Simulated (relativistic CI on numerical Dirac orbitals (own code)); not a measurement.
## One change at a time: U81+

Base calculation: Dirac-Coulomb-Breit CI, separate exchange-only KLI orbitals for each configuration, model QED, unscaled Slater integrals.

Configuration list (outside the closed core [Ne]): 3s, 3p, 3d, 4s, 4p, 4d, 4f, 5s, 5p, 5d, 5f, 5g, 6s, 6p, 6d. Levels of other configurations are missing.

The lowest level and the first level of each name with at least 55 % of one term (blank where a level has no safe partner in the second run):

| Level | Base (eV) | Shift (eV) |
| --- | --- | --- |
| 3s 2S_1/2 | 0.00 | 0.00 |
| 3p 2P°_1/2 | 228.85 | +0.07 |
| 3p 2P°_3/2 | 1306.83 | -0.06 |
| 3d 2D_3/2 | 1551.20 | -0.04 |
| 3d 2D_5/2 | 1781.19 | -0.10 |
| 4s 2S_1/2 | 5593.28 | -0.14 |
| 4p 2P°_1/2 | 5686.84 | -0.17 |
| 4p 2P°_3/2 | 6128.22 | -0.13 |
| 4d 2D_3/2 | 6220.73 | -0.14 |
| 4d 2D_5/2 | 6320.07 | -0.11 |
| 4f 2F°_5/2 | 6366.03 | -0.11 |
| 4f 2F°_7/2 | 6410.01 | -0.11 |
| 5s 2S_1/2 | 8065.60 | -0.15 |
| 5p 2P°_1/2 | 8112.19 | -0.18 |

At this charge energies of transitions that change n are usually good to better than 1 %, and those within a shell (Δn = 0) to a few per cent.

**Question.** One thing was changed in a second run, which moved the levels as shown. Which?
A. QED terms removed
B. Breit term removed
C. valence Slater integrals scaled by 0.9
D. configuration mixing switched off

**Answer.** D. Configuration mixing switched off. Without mixing, levels that were pushed by configurations of the same parity and J return to their single-configuration places.

Of two timed runs behind this, the shorter took 0.4 s of wall time and the longer 0.42 s, on one thread (processor not recorded).
